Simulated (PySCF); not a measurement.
C2H6BO3, charge -1, singlet, geometry from GFN2-xTB (a state made from the parent by changing its charge).

The PySCF input:
```python
from pyscf import gto, scf, dft

mol = gto.Mole()
mol.atom = '''
    C     1.86824948   -0.30632039    1.03561781
    O     0.51275757   -0.29935670    0.76905675
    B     0.12130218    0.25816684   -0.55894302
    O     0.91840150    0.70843507   -1.42542139
    O    -1.32698578    0.19609914   -0.68721976
    C    -2.07951530   -0.32537338    0.34786042
    H     2.08911709    0.29078352    1.93715027
    H     2.42340251    0.11585127    0.18763297
    H     2.22281646   -1.33601015    1.21477582
    H    -3.14001932   -0.28270707    0.05549404
    H    -1.81752326   -1.37154560    0.56559103
    H    -1.95009571    0.24153639    1.28187683
'''
mol.basis = 'def2-sv(p)'
mol.charge = -1
mol.verbose = 4
mol.build()

mf = dft.RKS(mol)
mf.xc = 'pbe0'
mf = mf.density_fit(auxbasis='def2-universal-jkfit')
mf.kernel()
```

Problem. What does this run give for the number of basis functions, HOMO-LUMO gap, HOMO energy, nuclear repulsion energy, Mulliken (on the basis functions themselves) charges in atom order?

Solution. 
```
Quantity                                                                                                                                                                          Value
------------------------------------------------------------------  -------------------------------------------------------------------------------------------------------------------
number of basis functions                                                                                                                                                            96
HOMO-LUMO gap                                                                                                                                                                   7.17 eV
HOMO energy                                                                                                                                                                    -0.83 eV
nuclear repulsion energy                                                                                                                                                    231.7071 Eh
Mulliken (on the basis functions themselves) charges in atom order  C1 -0.08, O2 -0.44, B3 -0.02, O4 -0.38, O5 -0.37, C6 -0.06, H7 0.04, H8 0.09, H9 0.04, H10 0.05, H11 0.06, H12 0.06
```
